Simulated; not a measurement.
Consider the ligand exchange at the Si–C bond: `S[SiH2]C1=CC1` + `N[SiH3]` → `[SiH3]N[SiH2]S` + `C1=CC1`.

Isolated molecules relaxed with PBE0-D4/def2-TZVP; ΔE leaves out vibrations. CCSD(T)/CBS adds triple-zeta CCSD(T) − MP2 to the extrapolated MP2 energy (def2 sets, frozen cores). This one scheme is used for every species. DFT in def2-TZVPP. B3LYP here is the variant with VWN-RPA as its local correlation; programs differ in this. Each species was taken in one conformer, which may not be the lowest.

`S[SiH2]C1=CC1`:

```xyz
11

S    -2.037   -1.591    1.000
Si   -0.460   -0.209    1.417
C     0.382    0.310   -0.122
C     0.714    1.214   -0.991
C     1.150   -0.153   -1.350
H    -2.761   -0.709    0.290
H     0.472   -0.969    2.283
H    -0.969    0.992    2.126
H     0.692    2.252   -1.283
H     0.621   -0.703   -2.127
H     2.197   -0.435   -1.242
```

`N[SiH3]`:

Cartesian coordinates in Å:
```
N 0.109 -0.960 0.452
Si -0.109 0.625 -0.180
H 1.039 -1.298 0.639
H -0.483 -1.710 0.131
H 0.688 1.562 0.654
H 0.311 0.827 -1.600
H -1.555 0.955 -0.096
```

`[SiH3]N[SiH2]S`:

```xyz
11

Si   -0.463    1.122    1.321
N    -0.601   -0.263    0.296
Si    0.626   -1.076   -0.590
S     0.293   -1.086   -2.701
H     0.946    1.581    1.255
H    -1.367    2.214    0.870
H    -0.813    0.809    2.733
H    -1.537   -0.623    0.165
H     0.689   -2.527   -0.282
H     1.898   -0.402   -0.240
H     0.328    0.252   -2.826
```

`C1=CC1`:

```xyz
7

C    -0.395    0.032   -0.783
C    -0.721    0.221    0.448
C     0.709   -0.160    0.213
H    -0.665    0.010   -1.824
H    -1.463    0.472    1.186
H     1.045   -1.168    0.457
H     1.490    0.595    0.304
```

**Question.** Is it downhill or uphill in electronic energy at CCSD(T)/CBS, and by how much? (Estimate.)

**Answer.** The calculation gave: Downhill: ΔE = -40.0 kJ/mol.

**Question.** What do these levels give: PBE-D4, PBE0, B3LYP, HF/def2-TZVPP, CCSD(T)/def2-TZVPP, MP2/CBS(def2)? (An estimate is asked.)

**Answer.** The calculation gave: PBE-D4 -32.3, PBE0 -34.9, B3LYP -36.4, HF/def2-TZVPP -44.1, CCSD(T)/def2-TZVPP -39.8, MP2/CBS(def2) -38.0 kJ/mol.

Largest T1 diagnostic among the species: 0.011.

From PBE to PBE0 (25 % exact exchange), in def2-TZVPP and without D4, ΔE moves by −3.6 kJ/mol. In def2-TZVPP, CCSD(T) changes the Hartree–Fock value by +4.3 kJ/mol (the triples alone add +1.4 kJ/mol) and MP2 changes it by +6.2 kJ/mol.

Wall-clock times of runs on species here (7 to 11 atoms): PBE-D4/def2-TZVPP single point (4 runs), 0.35 to 2.7 s each; PBE0-D4/def2-TZVPP single point (4 runs), 0.3 to 3.5 s each; PBE0-D4/def2-TZVP relaxation (4 runs), 1.4 to 42 s each; PBE0-D4/def2-TZVP vibrational analysis (2 runs), 9.5 to 15 s each; CCSD(T)/def2-TZVPP single point (4 runs), 1.8 s to 1.8 min each. They ran on 4 threads of AMD EPYC 9R45 or Arm Neoverse V2. The hosts were shared with other jobs. The program was a development build.
